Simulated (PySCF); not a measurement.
## Yb(HCS2)3 at several levels of theory

Computed with PySCF 2.14.0 (density fitting, no spin-orbit coupling) at the geometry relaxed with B3LYP:

```xyz
13
Yb(HCS2)3 (singlet in the valence; each metal's 4f electrons, 13 of them, lie in its core potential, out of spins and levels)
Yb    0.0000    0.0000    0.0000
S     2.3122   -0.6656    1.3657
S     2.3122    0.6656   -1.3657
C     3.0597    0.0000    0.0000
H     4.1613    0.0000    0.0000
S    -0.5797    2.3352    1.3657
S    -1.7325    1.6696   -1.3657
C    -1.5298    2.6497    0.0000
H    -2.0807    3.6038    0.0000
S    -1.7325   -1.6696    1.3657
S    -0.5797   -2.3352   -1.3657
C    -1.5298   -2.6497    0.0000
H    -2.0806   -3.6038    0.0000
```

```json
{"level": "B3LYP", "basis": "Yb lcecp-1-SVP with ECP59, S def2-SVP, C def2-SVP, H def2-SVP", "state": "singlet", "HOMO (eV)": "-7.23", "gap (eV)": "4.26", "charge on Yb1 (e)": "0.91", "population of f-type functions on Yb1 (polarisation alone where 4f lies in the core)": "0.02", "dipole about the centre of mass (D)": "0.00", "largest force component (eV/Å)": "0.02"}
{"level": "revPBE", "basis": "the same", "state": "singlet", "HOMO (eV)": "-6.43", "gap (eV)": "2.84", "charge on Yb1 (e)": "0.96", "population of f-type functions on Yb1 (polarisation alone where 4f lies in the core)": "0.02", "dipole about the centre of mass (D)": "0.00", "largest force component (eV/Å)": "0.34"}
{"level": "BP86", "basis": "the same", "state": "singlet", "HOMO (eV)": "-6.55", "gap (eV)": "2.81", "charge on Yb1 (e)": "0.82", "population of f-type functions on Yb1 (polarisation alone where 4f lies in the core)": "0.02", "dipole about the centre of mass (D)": "0.00", "largest force component (eV/Å)": "0.32"}
{"level": "TPSSh", "basis": "the same", "state": "singlet", "HOMO (eV)": "-7.04", "gap (eV)": "3.70", "charge on Yb1 (e)": "1.09", "population of f-type functions on Yb1 (polarisation alone where 4f lies in the core)": "0.02", "dipole about the centre of mass (D)": "0.01", "largest force component (eV/Å)": "0.10"}
{"level": "B3LYP", "basis": "Yb lcecp-1-TZVP with ECP59, S def2-TZVP, C def2-TZVP, H def2-TZVP", "state": "singlet", "HOMO (eV)": "-7.28", "gap (eV)": "4.24", "charge on Yb1 (e)": "1.07", "population of f-type functions on Yb1 (polarisation alone where 4f lies in the core)": "0.03", "dipole about the centre of mass (D)": "0.00", "largest force component (eV/Å)": "0.41"}
```

In the lcecp rows the 4f levels are missing from HOMO and gap, and the state counts the valence alone.

Charges are Mulliken's, which hang on the basis. The relaxation used the grid (50, 194), these runs (75, 302) or, all-electron (x2c bases, spin-free X2C Hamiltonian), (99, 590).

Problem. What does PBE with Yb lcecp-1-SVP with ECP59, S def2-SVP, C def2-SVP, H def2-SVP give here?

Solution. state singlet, HOMO (eV) -6.45, gap (eV) 2.80, charge on Yb1 (e) 0.84, population of f-type functions on Yb1 (polarisation alone where 4f lies in the core) 0.02, dipole about the centre of mass (D) 0.00, largest force component (eV/Å) 0.30. Time: 16 s on 4 threads of Arm Neoverse V1, on a shared host, from an already converged density.

In the first row's basis the gap widens with exact exchange: 2.8 eV for PBE, BP86, revPBE (none); 3.7 to 4.3 eV for TPSSh, B3LYP (a fixed share).

An lcecp potential fixes the number of 4f electrons, so in runs with it no electron can move into or out of that shell.
